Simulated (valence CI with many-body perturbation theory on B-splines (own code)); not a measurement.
Fr⁷⁹⁺: electric-dipole lines

Method: configuration interaction combined with many-body perturbation theory (CI+MBPT): six valence electrons over a frozen Dirac-Fock core [He], radial functions for each j: 9 s, 9 p, 8 d, 6 f, 3 g, 1 h, with the one-electron correlation potential Σ1 (screened to all orders), the two-electron term Σ2, the three-electron term Σ3, Breit, model QED; selected single and double excitations, second order for the rest, scaled by the run's own slope (own B-spline code, finite nucleus).

No measured spectrum was set against this ion. As an estimate, large intervals hold to a few tenths of a per cent, small ones and those within an open d or f shell to about a per cent. Among the levels kept, up to 1900 cm⁻¹ of a level comes from second order outside the variational space, and about a tenth of that is noise between levels of different J, which matters for small intervals.

Lines 201 to 229 of 229 in falling wavelength, among levels below 15769 eV, chosen from the strongest by gf and those to the six lowest levels. Wavelengths and rates use the calculated energies. Electric multipoles are in the length gauge with retardation, E1 and E2 with the static RPA response of the core. Weak lines are less certain than strong ones. Lines between different terms over intervals too small for the method are left out, as are lines whose strength nearly cancels. The highest levels of a list are the least certain.

Levels are named by their leading jj configuration (3d3/2^4 stands for four electrons in 3d with j = 3/2), which in mixed levels can hold well under half, so a name can repeat and another be missing. Letters in brackets count levels of one name in rising energy.

| λ vac (nm) | Upper | Lower | A (s⁻¹) | log gf | Branch % |
| --- | --- | --- | --- | --- | --- |
| 0.09788 | (2s 2p1/2^2 2p3/2^2 3p1/2) J=1 [a] | (2s^2 2p1/2 2p3/2^3) J=2 | 1.07e+11 | -4.34 | 0.0 |
| 0.09788 | (2s 2p1/2^2 2p3/2^2 3p1/2) J=1 [b] | (2s^2 2p1/2 2p3/2^3) J=2 | 1.11e+11 | -4.32 | 0.0 |
| 0.09787 | (2s 2p1/2^2 2p3/2^2 3p1/2) J=2 [b] | (2s^2 2p1/2 2p3/2^3) J=2 | 6.04e+11 | -3.36 | 0.1 |
| 0.09774 | (2s 2p1/2^2 2p3/2^2 3p1/2) J=1 [a] | (2s^2 2p1/2 2p3/2^3) J=1 | 2.56e+10 | -4.96 | 0.0 |
| 0.09774 | (2s 2p1/2^2 2p3/2^2 3p1/2) J=1 [b] | (2s^2 2p1/2 2p3/2^3) J=1 | 1.60e+11 | -4.16 | 0.0 |
| 0.09773 | (2s 2p1/2^2 2p3/2^2 3p1/2) J=0 | (2s^2 2p1/2 2p3/2^3) J=1 | 1.41e+12 | -3.70 | 2.4 |
| 0.09773 | (2s 2p1/2^2 2p3/2^2 3p1/2) J=2 [b] | (2s^2 2p1/2 2p3/2^3) J=1 | 1.74e+11 | -3.90 | 0.0 |
| 0.09503 | (2s^2 2p1/2^2 2p3/2 3d3/2) J=1 | (2s^2 2p1/2^2 2p3/2^2) J=0 | 2.84e+14 | -0.94 | 34.8 |
| 0.09457 | (2s^2 2p1/2^2 2p3/2 3d3/2) J=2 | (2s^2 2p1/2^2 2p3/2^2) J=2 | 3.10e+14 | -0.68 | 98.3 |
| 0.09450 | (2s^2 2p1/2^2 2p3/2 3d3/2) J=3 | (2s^2 2p1/2^2 2p3/2^2) J=2 | 9.89e+13 | -1.03 | 94.8 |
| 0.09446 | (2s^2 2p1/2^2 2p3/2 3d3/2) J=1 | (2s^2 2p1/2^2 2p3/2^2) J=2 | 5.27e+14 | -0.67 | 64.6 |
| 0.09331 | (2s^2 2p1/2^2 2p3/2 3d5/2) J=1 | (2s^2 2p1/2^2 2p3/2^2) J=0 | 2.80e+15 | 0.04 | 91.5 |
| 0.09301 | (2s^2 2p1/2^2 2p3/2 3d5/2) J=2 | (2s^2 2p1/2^2 2p3/2^2) J=2 | 2.02e+15 | 0.12 | 100.0 |
| 0.09288 | (2s^2 2p1/2^2 2p3/2 3d5/2) J=3 | (2s^2 2p1/2^2 2p3/2^2) J=2 | 4.55e+15 | 0.61 | 100.0 |
| 0.09276 | (2s^2 2p1/2^2 2p3/2 3d5/2) J=1 | (2s^2 2p1/2^2 2p3/2^2) J=2 | 2.60e+14 | -1.00 | 8.5 |
| 0.08341 | (2s^2 2p1/2 2p3/2^2 3s) J=1 [a] | (2s^2 2p1/2^2 2p3/2^2) J=0 | 2.07e+11 | -4.19 | 0.0 |
| 0.08305 | (2s^2 2p1/2 2p3/2^2 3s) J=2 [a] | (2s^2 2p1/2^2 2p3/2^2) J=2 | 4.76e+13 | -1.61 | 33.8 |
| 0.08297 | (2s^2 2p1/2 2p3/2^2 3s) J=1 [a] | (2s^2 2p1/2^2 2p3/2^2) J=2 | 1.00e+14 | -1.51 | 15.8 |
| 0.08294 | (2s^2 2p1/2 2p3/2^2 3s) J=1 [b] | (2s^2 2p1/2^2 2p3/2^2) J=0 | 9.68e+13 | -1.52 | 26.6 |
| 0.08292 | (2s^2 2p1/2 2p3/2^2 3s) J=3 | (2s^2 2p1/2^2 2p3/2^2) J=2 | 9.39e+13 | -1.17 | 51.2 |
| 0.08286 | (2s^2 2p1/2 2p3/2^2 3s) J=2 [b] | (2s^2 2p1/2^2 2p3/2^2) J=2 | 5.02e+13 | -1.59 | 8.6 |
| 0.08251 | (2s^2 2p1/2 2p3/2^2 3s) J=1 [b] | (2s^2 2p1/2^2 2p3/2^2) J=2 | 2.40e+11 | -4.13 | 0.1 |
| 0.07972 | (2s 2p1/2^2 2p3/2^2 3p1/2) J=3 | (2s^2 2p1/2^2 2p3/2^2) J=2 | 1.01e+15 | -0.17 | 98.0 |
| 0.07971 | (2s 2p1/2^2 2p3/2^2 3p1/2) J=2 [a] | (2s^2 2p1/2^2 2p3/2^2) J=2 | 4.11e+14 | -0.71 | 95.8 |
| 0.07943 | (2s 2p1/2^2 2p3/2^2 3p1/2) J=1 [a] | (2s^2 2p1/2^2 2p3/2^2) J=0 | 1.02e+15 | -0.54 | 94.6 |
| 0.07943 | (2s 2p1/2^2 2p3/2^2 3p1/2) J=1 [b] | (2s^2 2p1/2^2 2p3/2^2) J=0 | 1.78e+12 | -3.30 | 0.2 |
| 0.07904 | (2s 2p1/2^2 2p3/2^2 3p1/2) J=1 [a] | (2s^2 2p1/2^2 2p3/2^2) J=2 | 5.84e+11 | -3.78 | 0.1 |
| 0.07903 | (2s 2p1/2^2 2p3/2^2 3p1/2) J=1 [b] | (2s^2 2p1/2^2 2p3/2^2) J=2 | 1.04e+15 | -0.53 | 90.6 |
| 0.07903 | (2s 2p1/2^2 2p3/2^2 3p1/2) J=2 [b] | (2s^2 2p1/2^2 2p3/2^2) J=2 | 6.20e+14 | -0.54 | 85.1 |

Time and hardware: the calculation behind this took 4.7 min of wall time on one thread of Intel Xeon at 2.3 GHz. The host was shared with other jobs, which can slow a run.
